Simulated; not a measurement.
La2+, configuration [Xe] 5d1.

Method: scalar-relativistic Kohn-Sham, SCAN, spin-polarised, spherical densities, finite nucleus; open shells are filled with parallel spins first (spin-orbit coupling, left out, can overturn this in heavy ions); meta-GGA in the generalised Kohn-Sham scheme; Fermi nuclear charge, rms radius 4.855 fm; computed with a radial shooting solver on a logarithmic mesh with Libxc functionals.

Energy parts (eV):
part                      energy
total                 -231129.76
kinetic                244476.50
electron-nucleus      -558587.41
Hartree                 88530.45
exchange-correlation    -5549.31

Orbitals (lengths in bohr, moments of r in powers of bohr; r(90%) holds 90 % of the orbital's charge):
orbital  occ.  eigenvalue (eV)  r(90%)      <r^4>
1s up       1        -38825.50  0.0452  1.921e-06
1s down     1        -38825.51  0.0452  1.921e-06
2s up       1        -6210.956   0.166  0.0003185
2s down     1        -6210.927   0.166  0.0003185
2p up       3        -5564.016   0.153  0.0002329
2p down     3        -5563.992   0.153  0.0002329
3s up       1        -1346.646   0.418    0.01299
3s down     1        -1346.632   0.418    0.01299
3p up       3        -1138.412   0.424    0.01363
3p down     3        -1138.396   0.424    0.01363
3d up       5        -840.0078   0.407    0.01148
3d down     5        -839.9790   0.407    0.01148
4s up       1        -285.0324   0.938     0.3383
4s down     1        -284.9653   0.939     0.3385
4p up       3        -216.9021    1.01     0.4454
4p down     3        -216.8429    1.01     0.4457
4d up       5        -118.1792    1.15     0.7658
4d down     5        -118.1210    1.15     0.7650
5s up       1         -52.7394    2.25      11.04
5s down     1         -52.3809    2.24      10.83
5p up       3         -35.7748    2.61      19.91
5p down     3         -35.1776    2.58      19.14
5d up       1         -14.7201    3.88      96.06

The highest occupied level is 5d up at -14.720 eV. The density falls to 0.001 e/bohr^3 at r = 3.91 bohr. The electron density at the nucleus is 3.646e+05 e/bohr^3 (large components only). Spin moment in Bohr magnetons: 1.

Empty levels of this run are not shown, since the potential may be unsettled where no density lies.

The calculation behind this took 0.35 s (wall time) on one thread of Arm Neoverse N1. The host was shared with other jobs.
